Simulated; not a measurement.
The neptunium ion Np25+, 68 electrons, occupied as [Xe] 4f13 6p1 (not the ground configuration).

Calculated with a radial shooting solver on a logarithmic mesh with Libxc functionals: non-relativistic Kohn-Sham, exchange-only r2SCAN, spin-polarised, spherical densities, point nucleus; open shells are filled with parallel spins first (spin-orbit coupling, left out, can overturn this in heavy ions); meta-GGA in the generalised Kohn-Sham scheme; relativity is left out, which matters for an element this heavy.

Energy parts (hartree):
| part | energy |
|---|---|
| total | -26069.6342 |
| kinetic | 26069.6342 |
| electron-nucleus | -60188.5263 |
| Hartree | 8460.9744 |
| exchange | -411.7165 |

Orbitals (lengths in bohr, moments of r in powers of bohr; <r^-3> diverges for s and p1/2):
orbital  occ.  eigenvalue (hartree)      <r>       <r^4>  <r^-3>  <1/r>
1s up       1             -3803.828  0.01626   3.142e-07       -  92.43
1s down     1             -3803.820  0.01626   3.142e-07       -  92.43
2s up       1             -682.5642  0.06801  0.00004906       -  21.94
2s down     1             -682.5602  0.06801  0.00004905       -  21.94
2p up       3             -661.1756  0.05736  0.00003041   29100  21.97
2p down     3             -661.1691  0.05736  0.00003040   29100  21.97
3s up       1             -190.9123   0.1689    0.001563       -  8.668
3s down     1             -190.8217   0.1689    0.001562       -  8.671
3p up       3             -180.4746   0.1602    0.001355    6632  8.624
3p down     3             -180.3920   0.1602    0.001354    6636  8.626
3d up       5             -161.0267   0.1388   0.0008633    1205  8.566
3d down     5             -160.9686   0.1388   0.0008623    1206  8.568
4s up       1             -65.64287   0.3560     0.02858       -  3.980
4s down     1             -65.55989   0.3561     0.02860       -  3.978
4p up       3             -60.75913   0.3549     0.02913    1767  3.903
4p down     3             -60.67341   0.3550     0.02917    1765  3.901
4d up       5             -51.69086   0.3494     0.02949   297.2  3.758
4d down     5             -51.59922   0.3496     0.02955   296.6  3.756
4f up       7             -39.23727   0.3315     0.02738   78.01  3.543
4f down     6             -39.13071   0.3317     0.02749   77.93  3.541
5s up       1             -29.78059   0.6827      0.3618       -  2.011
5s down     1             -29.75684   0.6836      0.3625       -  2.006
5p up       3             -27.68412   0.6983      0.4018   531.8  1.948
5p down     3             -27.65397   0.6985      0.4006   529.6  1.946
5d up       0             -23.91135   0.7309      0.4987   84.88  1.826
5d down     0             -23.85825   0.7288      0.4902   85.15  1.830
6s up       0             -16.99409    1.153       2.833       -  1.183
6s down     0             -16.57133    1.140       2.784       -  1.213
6p up       1             -16.01255    1.186       3.196   218.9  1.148
6p down     0             -15.56081    1.179       3.207   231.0  1.168

The highest occupied level is 6p up at -435.72 eV. The configuration is held as typed, so some empty levels lie below it. Virial ratio -V/T = 2.00000. Summed over all electrons, <r^2> = 10.55 bohr^2, which gives a Langevin (diamagnetic) susceptibility term of -8.36 x 10^-6 cm^3/mol.

The calculation behind this took 0.2 s of wall time on one thread (processor not recorded).
